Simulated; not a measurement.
Reactions of CH₆ClFSi₂, SMILES `F[SiH2]C[SiH2]Cl`.

Calculated with an electronic-structure code (gas phase, PBE0-D4/def2-TZVP geometries, no zero-point term in ΔE). CCSD(T)/CBS is the MP2 limit (def2-TZVPP, def2-QZVPP) plus CCSD(T) − MP2 in def2-TZVPP, frozen cores. This one scheme is used for every species. DFT in def2-TZVPP. For Ge outer-core shells are correlated without core-valence functions, which leaves a few kJ/mol of doubt a bond. Scalar relativity is left out up to krypton. One conformer a species, not always the lowest.

```tsv
reaction	PBE-D4 (kcal/mol)	MP2/CBS(def2) (kcal/mol)	HF/CBS(def2) (kcal/mol)	CCSD(T)/CBS(def2) (kcal/mol)
`F[SiH2]C[SiH2]Cl` + `CO[SiH2]S` → `CO[SiH2]S[SiH2]F` + `C[SiH2]Cl`	-16.1	-16.2	-14.0	-15.2
`F[SiH2]C[SiH2]Cl` + `OCO` → `OCO[SiH2]F` + `C[SiH2]Cl`	-20.8	-23.3	-27.5	-23.1
`F[SiH2]C[SiH2]Cl` + `N[SiH](O)F` → `O[SiH](F)N[SiH2]F` + `C[SiH2]Cl`	-14.4	-16.0	-18.4	-16.0
`F[SiH2]C[SiH2]Cl` + `BNC` → `BN(C)[SiH2]Cl` + `C[SiH2]F`	-7.8	-10.5	-10.7	-9.9
`F[SiH2]C[SiH2]Cl` + CH₃OH → `COC[SiH2]F` + `[SiH3]Cl`	26.5	30.7	25.6	28.6
`F[SiH2]C[SiH2]Cl` + `[OH][GeH3]` → `F[SiH2][O][GeH3]` + `C[SiH2]Cl`	-26.0	-29.4	-34.9	-29.3
`F[SiH2]C[SiH2]Cl` + `O[SiH2]F` → `F[SiH2]O[SiH2]Cl` + `C[SiH2]F`	-23.2	-26.2	-32.2	-26.3
`F[SiH2]C[SiH2]Cl` + NH₃ → `NC[SiH2]Cl` + `F[SiH3]`	24.7	27.0	22.5	25.9
`F[SiH2]C[SiH2]Cl` + `[NH2][AlH2]` → `F[SiH2][NH][AlH2]` + `C[SiH2]Cl`	-14.9	-16.8	-19.3	-16.6
`F[SiH2]C[SiH2]Cl` + `CC(=O)O` → `CC(=O)O[SiH2]F` + `C[SiH2]Cl`	-18.4	-21.4	-24.5	-21.4
```

Largest T1 diagnostic: 0.015, for `CC(=O)O`.

Wall-clock times of runs on species here (4 to 13 atoms): PBE-D4/def2-TZVPP single point (25 runs), 0.4 to 4.5 s each on 2 to 4 threads, plus one NVIDIA H100 GPU for 2 of the runs; PBE0-D4/def2-TZVP vibrational analysis (20 runs), 7.5 s to 4.9 min each on 2 to 4 threads, plus one NVIDIA H100 GPU for one of the runs. They ran on various AMD EPYC, Arm Neoverse and Intel Xeon processors (where recorded). Some hosts and some GPUs were shared, and the program was a development build.
